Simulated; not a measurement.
The numbers below are computed, except where a source is named.
All-electron atom: Fe12+ in [Ne] 3s1 3p(1/2: 2, 3/2: 1) (not the ground configuration).

Code: a radial shooting solver on a logarithmic mesh with Libxc functionals. Model: Dirac Kohn-Sham, PBE, spin-unpolarised, spherical densities, finite nucleus; Fermi nuclear charge, rms radius 3.7377 fm.

Energy parts (Ry):
total: -2419.13526
kinetic: 2455.35881
electron-nucleus: -5417.19659
Hartree: 633.18376
exchange-correlation: -90.48124

Orbitals (lengths in bohr, moments of r in powers of bohr):
\begin{tabular}{lrrrr}
orbital & occ. & eigenvalue (Ry) & <r^2> & <r> \\ \hline
1s1/2 & 2 & -540.0565 & 0.004594 & 0.05845 \\
2s1/2 & 2 & -85.23596 & 0.08259 & 0.2646 \\
2p1/2 & 2 & -77.08983 & 0.06561 & 0.2312 \\
2p3/2 & 4 & -76.15810 & 0.06715 & 0.2342 \\
3s1/2 & 1 & -27.71846 & 0.5610 & 0.7024 \\
3p1/2 & 2 & -25.19610 & 0.5604 & 0.6975 \\
3p3/2 & 1 & -25.01930 & 0.5682 & 0.7025 \\
\end{tabular}

The highest occupied level is 3p3/2 at -340.40 eV. The density falls to 0.001 e/bohr^3 at r = 1.70 bohr. The electron density at the nucleus is 1.506e+04 e/bohr^3. Summed over all electrons, <r^2> = 2.824 bohr^2, which gives a Langevin (diamagnetic) susceptibility term of -2.24 x 10^-6 cm^3/mol.

Cost: the calculation behind this needed 0.04 s of wall time on one thread (processor not recorded).
